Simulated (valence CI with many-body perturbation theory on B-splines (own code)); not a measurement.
# Rg CVI: magnetic and hyperfine properties of the levels

Calculated by relativistic CI+MBPT: four valence electrons over a frozen Dirac-Fock core [He], a basis of 11 s, 11 p, 10 d, 8 f, 5 g, 2 h functions for each j, with the one-electron correlation potential Σ1 (screened to all orders), the two-electron term Σ2, the three-electron term Σ3, Breit, model QED; selected single and double excitations, second order for the rest, scaled by the run's own slope (own B-spline code, finite nucleus).

No measured spectrum was set against this ion. As an estimate, large intervals hold to a few tenths of a per cent, small ones and those within an open d or f shell to about a per cent. Among the levels kept, up to 1600 cm⁻¹ of a level comes from second order outside the variational space, and about a tenth of that is noise between levels of different J, which matters for small intervals. The start configuration was taken from a lighter ion of the sequence.

A/g_I is the dipole constant over the nuclear g factor μ/I (μ in nuclear magnetons, uniformly magnetised nucleus), B/Q the quadrupole constant per barn. Both hold the static response of the core; the bare values leave it out. Large factors of s and p1/2 electrons are usually good to 5 to 10 %; those of open d and f shells near neutrality can be off by tens of per cent, and small factors of p3/2, d and f electrons come from cancelling terms and can be off by a factor of two or in sign, in half-filled shells by more. B is blank for J = 1/2, where it vanishes, and for nearly pure S terms. Energies count from the lowest level. Levels with J = 0 are left out.

Levels are named by their leading jj configuration (3d3/2^4 stands for four electrons in 3d with j = 3/2), which in mixed levels can hold well under half, so a name can repeat and another be missing. Letters in brackets count levels of one name in rising energy.

| Level | E (eV) | g | A/g_I (MHz) | A/g_I bare | B/Q (MHz/b) | B/Q bare |
| --- | --- | --- | --- | --- | --- | --- |
| (2s^2 2p1/2 2p3/2) J=1 | 10665 | 1.429 | -2.09e+07 | -2.08e+07 | 3600000 | 3600000 |
| (2s^2 2p1/2 2p3/2) J=2 | 10674 | 1.070 | 2.75e+07 | 2.75e+07 | 7070000 | 7080000 |
| (2s 2p1/2^2 2p3/2) J=2 | 11213 | 1.410 | 6.30e+07 | 6.25e+07 | 7100000 | 7110000 |
| (2s 2p1/2^2 2p3/2) J=1 | 11377 | 1.089 | -5.66e+07 | -5.59e+07 | 3770000 | 3780000 |
| (2s^2 2p3/2^2) J=2 | 21465 | 1.247 | 3290000 | 3350000 | 138000 | 138000 |
| (2s 2p1/2 2p3/2^2) J=2 [a] | 21862 | 1.502 | 3.98e+07 | 3.94e+07 | 436000 | 436000 |
| (2s 2p1/2 2p3/2^2) J=3 | 21898 | 1.232 | 5.95e+07 | 5.91e+07 | -15400 | -15400 |
| (2s 2p1/2 2p3/2^2) J=2 [b] | 22088 | 0.986 | -5230000 | -4870000 | -307000 | -308000 |
| (2s 2p1/2 2p3/2^2) J=1 [a] | 22091 | 1.267 | -6.48e+07 | -6.41e+07 | -2400000 | -2400000 |
| (2s 2p1/2 2p3/2^2) J=1 [b] | 22095 | 1.205 | 1.56e+08 | 1.54e+08 | 2030000 | 2040000 |
| (2p1/2^2 2p3/2^2) J=2 | 22670 | 1.250 | 3100000 | 3260000 | 134000 | 134000 |
| (2s^2 2p1/2 3s) J=1 | 29700 | 1.237 | 8.55e+07 | 8.51e+07 | -32000 | -32000 |
| (2s^2 2p1/2 3p1/2) J=1 | 29841 | 0.569 | 6.58e+07 | 6.57e+07 | -7270 | -7280 |
| (2s 2p1/2^2 3s) J=1 | 30218 | 1.915 | 1.57e+08 | 1.55e+08 | 5370 | 5370 |
| (2s 2p1/2^2 3p1/2) J=1 | 30383 | 1.247 | 1.37e+08 | 1.36e+08 | -9230 | -9230 |
| (2s 2p3/2^3) J=2 | 32790 | 1.397 | 6.37e+07 | 6.31e+07 | -7300000 | -7310000 |
| (2s 2p3/2^3) J=1 | 32953 | 1.097 | -5.72e+07 | -5.65e+07 | -3440000 | -3440000 |
| (2s^2 2p1/2 3p3/2) J=2 | 33041 | 1.104 | 2.59e+07 | 2.59e+07 | 2400000 | 2410000 |
| (2s^2 2p1/2 3p3/2) J=1 | 33045 | 1.488 | -2.38e+07 | -2.37e+07 | 1210000 | 1210000 |
| (2s^2 2p1/2 3d3/2) J=2 | 33149 | 0.703 | 2.56e+07 | 2.56e+07 | 468000 | 470000 |
| (2s^2 2p1/2 3d3/2) J=1 | 33175 | 0.820 | -2.45e+07 | -2.44e+07 | 234000 | 235000 |
| (2p1/2 2p3/2^3) J=1 | 33424 | 1.429 | -2.13e+07 | -2.10e+07 | -3610000 | -3610000 |
| (2p1/2 2p3/2^3) J=2 | 33433 | 1.067 | 2.76e+07 | 2.76e+07 | -7340000 | -7350000 |
| (2s 2p1/2^2 3p3/2) J=2 | 33563 | 1.443 | 6.13e+07 | 6.08e+07 | 2390000 | 2390000 |
| (2s 2p1/2^2 3p3/2) J=1 | 33580 | 1.148 | -5.95e+07 | -5.89e+07 | 1220000 | 1220000 |
| (2s 2p1/2^2 3d3/2) J=1 | 33674 | 0.480 | -6.02e+07 | -5.96e+07 | 226000 | 227000 |
| (2s 2p1/2^2 3d3/2) J=2 | 33675 | 1.045 | 6.13e+07 | 6.07e+07 | 447000 | 449000 |
| (2s^2 2p1/2 3d5/2) J=3 | 33810 | 1.059 | 1.69e+07 | 1.69e+07 | 418000 | 419000 |
| (2s^2 2p1/2 3d5/2) J=2 | 33810 | 1.273 | -1.62e+07 | -1.62e+07 | 356000 | 358000 |
| (2s 2p1/2^2 3d5/2) J=3 | 34318 | 1.286 | 4.08e+07 | 4.04e+07 | 412000 | 414000 |
| (2s 2p1/2^2 3d5/2) J=2 | 34342 | 1.043 | -4.03e+07 | -3.99e+07 | 331000 | 332000 |

Timing: the calculation behind this took 1.9 min (wall time) on one thread of Arm Neoverse V1. The host was shared with other jobs.
